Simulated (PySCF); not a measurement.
Al2(mu-Br)2(H)4 (Al2Br2H4), SMILES [AlH2][Br].[AlH2][Br] (of the two monomers; the molecule is their bridged dimer), neutral, multiplicity 1.

Coordinates come from a PBE0-D3(BJ)/def2-SVP optimisation. The isomer is the one that the SMILES or the coordinates give; other isomers of the formula were not compared.

Two levels are set side by side: PBE/def2-TZVP (PySCF) and ωB97X/def2-TZVP (PySCF). Same geometry, gas phase. Differences are taken from unrounded values.

```tsv
quantity	ωB97X
orbital gap (eV)	11.49
highest occupied level (eV)	-10.61
lowest empty level (eV)	0.88
mean polarisability (bohr³)	91.8
```

Question: What does PBE give, and how far is it from ωB97X? (An estimate is asked for; the answer gives what the named calculation found.)

Answer: 
| quantity | PBE | PBE minus ωB97X |
|---|---|---|
| orbital gap (eV) | 5.19 | -6.29 |
| highest occupied level (eV) | -6.99 | 3.62 |
| lowest empty level (eV) | -1.79 | -2.67 |
| mean polarisability (bohr³) | 96.1 | 4.3 |

Without exact exchange PBE keeps part of each electron's self-repulsion, which lifts occupied levels and narrows the gap. PBE's more diffuse valence density responds more strongly to a field. Differences between two approximate levels are no errors against the true value.

Rough cost on one machine, each run with all the roots and properties that it gave: ωB97X against PBE within a factor of 2.
